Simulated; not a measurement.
Values are calculated unless marked as measured or tabulated.
Cl+, 16 electrons, occupied as [Ne] 3s1 3p4 4p1 (not the ground configuration). Code: a radial shooting solver on a logarithmic mesh with Libxc functionals. Model: scalar-relativistic Kohn-Sham, BLYP, spin-polarised, spherical densities, finite nucleus; open shells are filled with parallel spins first; Fermi nuclear charge, rms radius 3.3654 fm.

Normalised radial functions P(r) = r R(r), r in bohr:

r           3s up    4p up
0.004447   0.0561   0.0004
0.005837   0.0718   0.0006
0.007662   0.0910   0.0010
0.01006    0.1143   0.0017
0.0132     0.1415   0.0028
0.01733    0.1719   0.0047
0.02274    0.2035   0.0077
0.02985    0.2324   0.0124
0.03918    0.2520   0.0198
0.05143    0.2526   0.0307
0.06751    0.2217   0.0463
0.08861    0.1466   0.0670
0.1163     0.0204   0.0921
0.1527    -0.1487   0.1183
0.2004    -0.3274   0.1381
0.2609    -0.4508   0.1404
0.3425    -0.4502   0.1125
0.4496    -0.2634   0.0450
0.5901     0.0980  -0.0575
0.7745     0.5265  -0.1697
1.017      0.8520  -0.2455
1.334      0.9221  -0.2285
1.752      0.7233  -0.0881
2.299      0.4106   0.1427
3.018      0.1629   0.3755
3.961      0.0425   0.5113
5.199      0.0066   0.4780
6.824      0.0005   0.3051
8.958      0.0000   0.1278
11.76      0.0000   0.0325
15.43      0.0000   0.0045

3s up: eigenvalue -40.520 eV, 2 radial nodes at r = 0.121, 0.553 bohr, <r> = 1.43 bohr, 90 % of the charge inside 2.13 bohr. 4p up: eigenvalue -6.043 eV, 2 radial nodes at r = 0.511, 1.96 bohr, <r> = 4.81 bohr, 90 % of the charge inside 6.99 bohr.

Empty levels of this run are not shown, since the potential may be unsettled where no density lies.

The calculation behind this took 0.19 s on one thread of AMD EPYC 7R43. The host was shared with other jobs, which can slow a run.
